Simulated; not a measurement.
Relaxation of a periodic cell of 22 atoms, B₉H₃N₁₀ (surface hBN monolayer, adsorbate NH3), to a largest force component of 0.03 eV/Å in at most 60 steps.

Theory: DFT PBE-D3(BJ), scalar-relativistic, plane waves, PAW. Settings: cutoff 420 eV, k mesh 2x2x1, gaussian smearing 0.02 eV, no spin polarisation.

```xyz
22
Lattice="7.5300 0.0000 0.0000 -3.7650 6.5212 0.0000 0.0000 0.0000 13.0000" Properties=species:S:1:pos:R:3
B 0.000 0.000 1.000
N 1.255 0.725 1.000
B -1.255 2.174 1.000
N 0.000 2.898 1.000
B -2.510 4.347 1.000
N -1.255 5.072 1.000
B 2.510 0.000 1.000
N 3.765 0.725 1.000
B 1.255 2.174 1.000
N 2.510 2.898 1.000
B 0.000 4.347 1.000
N 1.255 5.072 1.000
B 5.020 0.000 1.000
N 6.275 0.725 1.000
B 3.765 2.174 1.000
N 5.020 2.898 1.000
B 2.510 4.347 1.000
N 3.765 5.072 1.000
N 2.092 5.555 2.070
H 4.602 6.038 1.680
H 1.158 5.477 2.650
H 2.623 4.784 2.650
```

Task: Where does it end, and by what steps?

Result: It converged. Limits of this set-up: slab without dipole correction. After 18 steps the energy has fallen by 12.260 eV; H21 moved furthest, 1.41 Å. The start is strongly strained (largest force component 16 eV/Å), so its close contacts needn't be bonds. Parted: B13–N19, B17–N19.

```json
{"step": "0", "energy less start (eV)": "0.0000", "largest force component (eV/Å)": "15.534", "accepted": "yes"}
{"step": "1", "energy less start (eV)": "-4.7956", "largest force component (eV/Å)": "9.048", "accepted": "yes"}
{"step": "2", "energy less start (eV)": "-7.5283", "largest force component (eV/Å)": "3.016", "accepted": "yes"}
{"step": "3", "energy less start (eV)": "-8.9414", "largest force component (eV/Å)": "1.989", "accepted": "yes"}
{"step": "4", "energy less start (eV)": "-9.8513", "largest force component (eV/Å)": "1.911", "accepted": "yes"}
{"step": "5", "energy less start (eV)": "-10.8417", "largest force component (eV/Å)": "2.038", "accepted": "yes"}
{"step": "6", "energy less start (eV)": "-11.4939", "largest force component (eV/Å)": "1.110", "accepted": "yes"}
{"step": "7", "energy less start (eV)": "-11.8054", "largest force component (eV/Å)": "1.014", "accepted": "yes"}
{"step": "8", "energy less start (eV)": "-12.0002", "largest force component (eV/Å)": "0.467", "accepted": "yes"}
{"step": "9", "energy less start (eV)": "-12.0607", "largest force component (eV/Å)": "0.450", "accepted": "yes"}
{"step": "10", "energy less start (eV)": "-12.1128", "largest force component (eV/Å)": "0.307", "accepted": "yes"}
{"step": "11", "energy less start (eV)": "-12.1004", "largest force component (eV/Å)": "1.293", "accepted": "no"}
{"step": "12", "energy less start (eV)": "-12.1428", "largest force component (eV/Å)": "0.169", "accepted": "yes"}
{"step": "13", "energy less start (eV)": "-12.1693", "largest force component (eV/Å)": "0.234", "accepted": "yes"}
{"step": "14", "energy less start (eV)": "-12.1999", "largest force component (eV/Å)": "0.518", "accepted": "yes"}
{"step": "15", "energy less start (eV)": "-12.2373", "largest force component (eV/Å)": "0.175", "accepted": "yes"}
{"step": "16", "energy less start (eV)": "-12.2533", "largest force component (eV/Å)": "0.199", "accepted": "yes"}
{"step": "17", "energy less start (eV)": "-12.2594", "largest force component (eV/Å)": "0.046", "accepted": "yes"}
{"step": "18", "energy less start (eV)": "-12.2597", "largest force component (eV/Å)": "0.021", "accepted": "yes"}
```

```xyz
22
Lattice="7.5300 0.0000 0.0000 -3.7650 6.5212 0.0000 0.0000 0.0000 13.0000" Properties=species:S:1:pos:R:3
B 0.090 0.022 1.365
N 1.356 0.759 0.911
B -1.181 2.185 0.802
N 0.081 2.924 0.880
B -2.440 4.370 0.779
N -1.173 5.094 0.850
B 2.580 0.038 0.821
N 3.848 0.745 0.699
B 1.344 2.176 0.823
N 2.592 2.922 0.699
B 0.029 4.345 0.942
N 1.349 5.093 1.231
B 5.108 0.090 0.877
N 6.341 0.755 0.905
B 3.851 2.197 0.671
N 5.103 2.920 0.687
B 2.655 4.347 0.851
N 3.849 5.081 0.871
N 1.374 5.142 2.750
H 3.844 6.517 2.620
H 1.487 4.164 3.046
H 2.270 5.616 2.971
```

Whether the end is a true minimum wasn't checked by a vibrational analysis.

Time of the run: 2.5 min on 1 thread of Arm Neoverse V1 (shared host), peak memory 0.72 GiB.
